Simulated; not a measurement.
Yb, configuration [Xe] 4f14 6s2. Calculated with a radial shooting solver on a logarithmic mesh with Libxc functionals: non-relativistic Kohn-Sham, PBE, spin-polarised, spherical densities, point nucleus; relativity is left out, which matters for an element this heavy.

Local quantities along the radius. ELF = 1/(1 + alpha^2) is the electron localisation function; alpha = (tau - tau_W)/tau_unif compares the Pauli kinetic energy density with that of the uniform gas (summed over spins).

```
   r/bohr * ELF (the largest magnitude, 1, reaches the edge; | marks zero)
 0.002146 |                                                      *
 0.002932 |                                                      *
 0.004005 |                                                      *
 0.005515 |                                                      *
 0.007535 |                                                      *
  0.01029 |                                                     *
  0.01406 |                                                   *
  0.01921 |                                        *
  0.02646 |                     *
  0.03614 |                  *
  0.04938 |                                *
  0.06746 |                                       *
  0.09216 |                           *
   0.1259 |                    *
   0.1734 |                                    *
   0.2369 |                                *
   0.3236 |             *
   0.4421 |                                  *
    0.604 |                                    *
   0.8251 |                   *
    1.136 |                      *
    1.552 |                                *
    2.121 |               *
    2.897 |    *
    3.958 |                                     *
    5.407 |                                                      *
    7.447 |                                                      *
    10.17 |                                                      *
     13.9 |                                                      *
```

On this mesh the ELF has minima near r = 0.031, 0.11, 0.32, 0.97, 2.9 bohr, which separate the shells, and maxima near 0.067 (0.72), 0.20 (0.72), 0.52 (0.72), 1.6 (0.59).

Timing: the run behind this needed 0.36 s on one thread (processor not recorded).
